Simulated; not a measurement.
Program: an electronic-structure code.

The input (input.yaml):

```yaml
crystal:
  periodic: [false, false, false]
  atoms:
    - { symbol: Zr, position_ang: [-0.126567, -0.247913, 0.167614] }
    - { symbol: Cl, position_ang: [0.312071, 0.018653, 2.477417] }
    - { symbol: O, position_ang: [1.601005, -0.271906, -0.589497] }
    - { symbol: H, position_ang: [2.473768, -0.233543, -1.008831] }
    - { symbol: O, position_ang: [-1.003735, 1.26505, -0.564617] }
    - { symbol: H, position_ang: [-1.229455, 2.066773, -1.060329] }
    - { symbol: Cl, position_ang: [-1.071285, -2.274076, -0.607161] }
    - { symbol: H, position_ang: [-2.386994, -0.64663, 0.954038] }
    - { symbol: H, position_ang: [-2.117107, -0.203606, 1.554166] }
basis:
  gaussian: { orbitals: def2-SVP }
hamiltonian:
  xc: lda
neb:
  order_check: false
  images: 7
  f_tol: 0.03
  max_iterations: 8
  spring: { min: 2.0, max: 10.0 }
  final_atoms:
    - { symbol: Zr, position_ang: [-0.62511926, 0.16440011, 0.08324163] }
    - { symbol: Cl, position_ang: [-0.8934745, 1.01678728, 2.27410218] }
    - { symbol: O, position_ang: [1.12702631, -0.49833144, -0.20870553] }
    - { symbol: H, position_ang: [2.03710413, -0.63763509, -0.51167315] }
    - { symbol: O, position_ang: [-0.79216521, 1.70705786, -0.98933622] }
    - { symbol: H, position_ang: [-0.8225397, 2.49204575, -1.55657456] }
    - { symbol: Cl, position_ang: [-2.27492705, -1.27847637, -0.80794313] }
    - { symbol: H, position_ang: [-0.7846506, -1.9701505, 1.22031034] }
  initial_path: idpp
```

Launched with:

```bash
$ dft run input.yaml --threads 4 --pin off --max-ram 5120MiB --backend cpu --events-out ev --progress --plain --runs-dir out
```

Question: What does the program answer?

Answer: The input was rejected before any iteration.

```
Error: invalid value for `neb.final_atoms`: lists 8 atoms but crystal.atoms has 9 — the final endpoint must contain the same atoms in the same order
```

Run time: the LDA/def2-SVP path search behind this (9 atoms in its input) lasted 0.02 s of wall time on 4 threads of Arm Neoverse V2. The host was shared, so the time is rough. The program was a development build.
